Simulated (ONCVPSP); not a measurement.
# U: variants of one ONCV potential

Base potential:

ONCVPSP 4.0.1 input, shortened (lines: element, Z, core and valence counts, functional; n l f; lmax; l rc ep ncon nbas qcut; lloc lpopt rc5 dvloc0; l nproj debl; icmod fcfact rcfact), LDA (Perdew-Wang 92), scalar-relativistic:

```
  U 92.00   13    4  -001012      upf
    1    0    2.00
    2    0    2.00
    2    1    6.00
    3    0    2.00
    3    1    6.00
    3    2   10.00
    4    0    2.00
    4    1    6.00
    4    2   10.00
    4    3   14.00
    5    0    2.00
    5    1    6.00
    5    2   10.00
    5    3    3.00
    6    0    2.00
    6    1    6.00
    6    2    1.00
    3
    0    1.95    0.00    4    8    5.30
    1    2.90    0.00    4    7    3.90
    2    3.05    0.00    4    7    3.00
    3    1.95    0.00    3    8   10.00
    4    1    1.60    6.00
    0    2    3.60
    1    3    0.90
    2    1    0.90
    3    1    3.50
    1    0.35    0.00
```

In the p channel the program set the typed energies aside and used -1.341, 0.050, 0.950 Ha.

Cutoffs, loose and tight: the cutoffs (Ha) at which the residual kinetic energy of the hardest occupied pseudo-wave falls to 1 and 0.1 mHa per electron. They do not see the model core or the augmentation charge, which bear on the density cutoff. Test errors are all-electron minus pseudo excitation energies from the reference, over the configurations 5f3 6s2 6p6 6d1 7s2; 5f3 6s2 6p6 6d1 7s1; 5f3 6s2 6p6 6d0; 5f4 6s2 6p6 6d1. A dash means not determined; rows that change the core or the reference have their own tests.

```tsv
change	outcome	cutoff, loose	cutoff, tight	bound ghosts	GHOST(+) flags above zero	largest test error (meV)
base	generated, projector energies reset by the program	34 Ha	39 Ha	none	s	-19
```

What comes out with this change to the base: all radii but the core radius scaled by about 1.14 (s 2.22, p 3.32, d 3.48, f 2.22 bohr); local potential polynomial inside 1.82 bohr (lpopt 1, dvloc0 6 Ha)?

outcome: generated, projector energies reset by the program; cutoff, loose: 31 Ha; cutoff, tight: 35 Ha; bound ghosts: none; GHOST(+) flags above zero: none; largest test error (meV): -10.

What comes out with this change to the base: f: ncon 5, nbas 10?

outcome: generated, projector energies reset by the program; cutoff, loose: 36 Ha; cutoff, tight: 41 Ha; bound ghosts: none; GHOST(+) flags above zero: s; largest test error (meV): -26.

What comes out with this change to the base: f: rc 1.72?

outcome: generated, projector energies reset by the program; cutoff, loose: 37 Ha; cutoff, tight: 42 Ha; bound ghosts: none; GHOST(+) flags above zero: s; largest test error (meV): -28.

Cost: 4 timed runs behind this took 5.2 to 5.7 s of wall time each, on one thread (processor not recorded).
